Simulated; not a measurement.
`CO[SiH](O)[GeH2][OH]` → `C[O][GeH2][OH]` + `O[SiH]`  (silylene formation by 1,1-elimination)

Computed with an electronic-structure code on PBE0-D4/def2-TZVP structures; ΔE is electronic, products minus reactants. CCSD(T)/CBS is the MP2 limit (def2-TZVPP, def2-QZVPP) plus CCSD(T) − MP2 in def2-TZVPP, frozen cores. This one scheme is used for every species. Functionals use def2-TZVPP. B3LYP here is the variant with VWN-RPA as its local correlation; programs differ in this. For Ge outer-core shells are correlated without core-valence functions, which leaves a few kJ/mol of doubt a bond. Scalar relativity is left out up to krypton. Each species was taken in one conformer, which may not be the lowest.

```csv
level,ΔE (kJ/mol),difference from CCSD(T)/CBS
PBE0-D4,282.4,13.4
B3LYP-D4,267.0,-2.0
ωB97X-V,275.7,6.7
ωB97M-V,263.2,-5.8
PBE,259.4,-9.6
PBE0,272.8,3.8
MP2/def2-TZVPP,272.8,3.8
SCS-MP2/def2-TZVPP,259.6,-9.4
CCSD/def2-TZVPP,257.1,-11.9
CCSD(T)/def2-TZVPP,258.8,-10.2
HF/def2-QZVPP,247.1,-21.9
MP2/def2-QZVPP,278.3,9.3
SCS-MP2/def2-QZVPP,265.0,-4.0
HF/CBS(def2),247.0,-22.0
MP2/CBS(def2),283.0,14.0
CCSD/CBS(def2),267.2,-1.8
CCSD(T)/CBS,269.0,0
```

Largest T1 diagnostic among the species: 0.016.

The D4 term adds +17.2 kJ/mol with B3LYP and +9.6 kJ/mol with PBE0; it sums over pairs of atoms, weighted by their polarisabilities, and B3LYP, whose exchange is more repulsive, gets the larger term. In def2-TZVPP, CCSD(T) changes the Hartree–Fock value by +10.8 kJ/mol (the triples alone add +1.8 kJ/mol) and MP2 changes it by +24.8 kJ/mol. From PBE to PBE0 (25 % exact exchange), in def2-TZVPP and without D4, ΔE moves by +13.4 kJ/mol.

CCSD(T)/CBS has its own doubt, a few kJ/mol and more with outer-core shells, so smaller differences from it don't rank the levels.

Wall-clock times of runs on species here (4 to 14 atoms): PBE0-D4/def2-TZVPP single point (3 runs), 0.3 to 4.3 s each on 2 to 4 threads, plus one NVIDIA H100 GPU for one of the runs; PBE0-D4/def2-TZVP vibrational analysis (2 runs), 6 to 73 s each on 4 threads. They ran on AMD EPYC 7R13 or Arm Neoverse V2 (where recorded). Some hosts and some GPUs were shared, so the times are rough. The program was a development build.
